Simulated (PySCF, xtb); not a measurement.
Zr(Me)4 (C₄H₁₂Zr), SMILES [CH3][Zr]([CH3])([CH3])[CH3], multiplicity 1.

Harmonic wavenumbers (cm⁻¹) from GFN2-xTB (xtb) at its own minimum, in rising order: 22, 55, 56, 58, 88, 88, 88, 101, 101, 400, 437, 437, 437, 476, 476, 476, 477, 477, 493, 493, 494, 1208, 1208, 1209, 1225, 1489, 1489, 1489, 1491, 1491, 1492, 1492, 1492, 2831, 2832, 2832, 2838, 2838, 2840, 2840, 2840, 2847, 2847, 2848, 2855.

### Question
What does PBE0-D3(BJ)/def2-SVP (PySCF) give at its own minimum? (The exact figures need the calculation; the answer reports its results.)

### Answer
35, 62, 62, 62, 134, 134, 134, 139, 139, 344, 344, 344, 436, 436, 436, 499, 504, 504, 551, 551, 551, 1147, 1147, 1147, 1154, 1392, 1392, 1392, 1398, 1398, 1399, 1399, 1399, 3010, 3010, 3010, 3015, 3114, 3114, 3114, 3118, 3118, 3118, 3120, 3120. Paired by order, the mean absolute difference is 105 cm⁻¹ and the zero-point energies are 81.6 and 84.6 kcal/mol.
